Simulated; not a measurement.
C2H7BTe (`CB[Te]C`), relaxed with RKS PBE0-D4/def2-TZVP from a PBE-D4/def2-SVP geometry. The force threshold is 0.005 eV/Å; the program also tests the step.

The species carries charge 0 and has multiplicity 1. Te takes the def2 core potential.

Start:

```xyz
11

C     1.355    0.109    0.821
B     0.531    1.341    0.312
Te   -1.290    1.264   -0.789
C    -1.539   -0.903   -0.926
H     1.476    0.184    1.926
H     0.947   -0.891    0.583
H     2.391    0.171    0.419
H     0.895    2.485    0.522
H    -1.680   -1.323    0.086
H    -2.437   -1.096   -1.542
H    -0.649   -1.343   -1.411
```

```tsv
step	energy (eV)	largest force (eV/Å)	largest move (Å)
1	-10155.9562	0.564	0.000
2	-10156.0014	0.237	0.044
3	-10156.0065	0.051	0.016
4	-10156.0067	0.034	0.010
5	-10156.0069	0.015	0.006
6	-10156.0069	0.006	0.004
7	-10156.0069	0.005	0.009
8	-10156.0069	0.007	0.008
9	-10156.0069	0.005	0.011
```

End:

```xyz
11

C     1.342    0.109    0.824
B     0.525    1.330    0.306
Te   -1.272    1.236   -0.797
C    -1.519   -0.890   -0.923
H     1.450    0.183    1.913
H     0.935   -0.874    0.586
H     2.364    0.164    0.430
H     0.885    2.453    0.512
H    -1.610   -1.307    0.078
H    -2.432   -1.078   -1.485
H    -0.669   -1.325   -1.444
```

It took 28 s on 4 threads of an Arm Neoverse V1 on a shared host, with 0.45 GiB of host memory at the peak.
